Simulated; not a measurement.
A made-up structure of C₂H₄BN, singlet:

```json
{"atom": "B1", "x (Å)": "0.4158", "y (Å)": "-0.8873", "z (Å)": "-0.7583"}
{"atom": "C2", "x (Å)": "-0.8591", "y (Å)": "0.9108", "z (Å)": "0.4105"}
{"atom": "C3", "x (Å)": "0.4022", "y (Å)": "0.2929", "z (Å)": "0.0776"}
{"atom": "N4", "x (Å)": "-1.8768", "y (Å)": "1.0265", "z (Å)": "1.3641"}
{"atom": "H5", "x (Å)": "0.9571", "y (Å)": "1.1036", "z (Å)": "-0.4422"}
{"atom": "H6", "x (Å)": "1.0182", "y (Å)": "0.1289", "z (Å)": "0.9708"}
{"atom": "H7", "x (Å)": "-0.4528", "y (Å)": "-0.8471", "z (Å)": "-1.5109"}
{"atom": "H8", "x (Å)": "0.2747", "y (Å)": "-1.8373", "z (Å)": "-0.1258"}
```

It is relaxed with PBE-D4/def2-SVP and then PBE0-D4/def2-TZVP. Atoms count as bonded within 1.22 times the sum of their covalent radii (H–H: 0.88 Å). The end point is not checked to be a true minimum.

Q: Does its bonding change? (Judge from chemistry; the calculation decides.)

A: Computed: No: no bond forms or breaks.

Where it ends: The first stage lowers the energy by 3.71 eV in 7 steps. It ends as C₂H₄BN ([BH2][CH2][C][N]):
```
atom    x (Å)    y (Å)    z (Å)
  B1   0.1474  -0.9716  -0.6758
  C2  -0.8669   1.0174   0.6024
  C3   0.3257   0.2674   0.2669
  N4  -1.8236   1.6012   0.8587
  H5   1.0655   0.9369  -0.1939
  H6   0.8184  -0.0749   1.1876
  H7  -0.9155  -1.2909  -1.1088
  H8   1.1283  -1.5946  -0.9513
```

Labels in which every atom is bracketed show which atoms are joined, not bond orders.

For scale, one of the runs: PBE0-D4/def2-TZVP relaxation, 148 basis functions, launched by `dft run in.yaml --threads 2 --pin off --events-out ev --progress --plain --max-ram 4352MiB`. Hardware: 2 CPU threads of an Arm Neoverse V1, shared host. Wall time about 46 s.
